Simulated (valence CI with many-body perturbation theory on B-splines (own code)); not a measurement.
# Rf80+: one-electron terms

Calculated by valence CI with perturbative core correlation (CI+MBPT): six valence electrons over a frozen Dirac-Fock core [Ar], a basis of 7 s, 7 p, 8 d, 6 f, 4 g, 1 h functions for each j, with the one-electron correlation potential Σ1 (screened to all orders), the two-electron term Σ2, the three-electron term Σ3, Breit, model QED; selected single and double excitations, second order for the rest, scaled by the run's own slope (own B-spline code, finite nucleus).

No measured spectrum was set against this ion. As an estimate, large intervals hold to a few tenths of a per cent, small ones and those within an open d or f shell to about a per cent. Among the levels kept, up to 400 cm⁻¹ of a level comes from second order outside the variational space, and about a tenth of that is noise between levels of different J, which matters for small intervals. Only levels of the ground parity were solved; by the run's estimate the other parity begins above the list, which can be wrong where configurations are misplaced.

These are the spectroscopic orbitals of the CI (the correlating ones are not listed), shaped by the core and the other valence electrons. h is the expectation value of the core's Dirac-Fock operator, without the valence repulsion; Σ1 is computed up to l = 3 at one energy for each symmetry, that of its lowest orbital but kept below the first core excitation, so for empty shells it is not the orbital's own correlation shift; Breit and QED include the response of the core, and the two lowest orbitals of each symmetry also the frequency dependence of Breit exchange, which makes a step in that column.

| Orbital | h (hartree) | Σ1 (cm⁻¹) | Breit (cm⁻¹) | QED (cm⁻¹) | ⟨r⟩ (bohr) |
| --- | --- | --- | --- | --- | --- |
| 4s1/2 | -289.15 | -10017 | 64021 | 49972 | 0.2300 |
| 5s1/2 | -176.88 | -3758 | 30318 | 24498 | 0.3769 |
| 6s1/2 | -119.21 | -1869 | 16355 | 13621 | 0.5616 |
| 4p1/2 | -283.55 | -12043 | 101182 | 9924 | 0.2236 |
| 5p1/2 | -174.11 | -4423 | 49035 | 4924 | 0.3721 |
| 6p1/2 | -117.65 | -2202 | 26289 | 2756 | 0.5585 |
| 4p3/2 | -255.93 | -9607 | 44542 | 10656 | 0.2501 |
| 5p3/2 | -160.6 | -3838 | 22577 | 5475 | 0.4051 |
| 6p3/2 | -110.05 | -1968 | 15007 | 3131 | 0.5983 |
| 3d3/2 | -456.29 | -24107 | 113438 | -5167 | 0.1088 |
| 4d3/2 | -249.03 | -12252 | 43416 | -1098 | 0.2323 |
| 5d3/2 | -157.21 | -4866 | 21478 | -417 | 0.3914 |
| 3d5/2 | -442.33 | -17560 | 61141 | 1281 | 0.1142 |
| 4d5/2 | -243.47 | -10717 | 23824 | 1204 | 0.2388 |
| 5d5/2 | -154.41 | -4141 | 11832 | 711 | 0.3994 |
| 4f5/2 | -237.56 | -28867 | 8769 | -1669 | 0.2094 |
| 5f5/2 | -151.66 | -11212 | 3930 | -793 | 0.3725 |
| 4f7/2 | -235.38 | -19254 | 2344 | -438 | 0.2125 |
| 5f7/2 | -150.5 | -7550 | 1281 | -167 | 0.3761 |
| 5g7/2 | -148.88 |  | 806 | -277 | 0.3335 |
| 5g9/2 | -148.29 |  | 72.7 | 41.2 | 0.3356 |

Among the shells of the start configuration 3d6, Σ1 is largest in size for 3d3/2, where it is 0.024 % of h.

Lowest root of each symmetry, sizes in configuration state functions:

```
J  Parity  Roots  Reference  Variational  Second order  Change by selected CI (cm⁻¹)  Change by second order (cm⁻¹)
0    even      2         26        13101         47052                        -45341                             -6
1    even      2         60        30305        117372                        -36803                            -16
2    even      3         86        29475        156480                        -39205                           -142
3    even      3         88        28024         48832                        -34981                           -302
4    even      3         77        29202        187897                        -37081                           -221
5    even      1         52        27366         40884                        -35617                           -211
6    even      1         31        27551         27285                        -34966                            -83
```

Timing: the run behind this took 2.7 min of wall time on one thread of Intel Xeon at 2.3 GHz. The host was shared, so the time is rough.
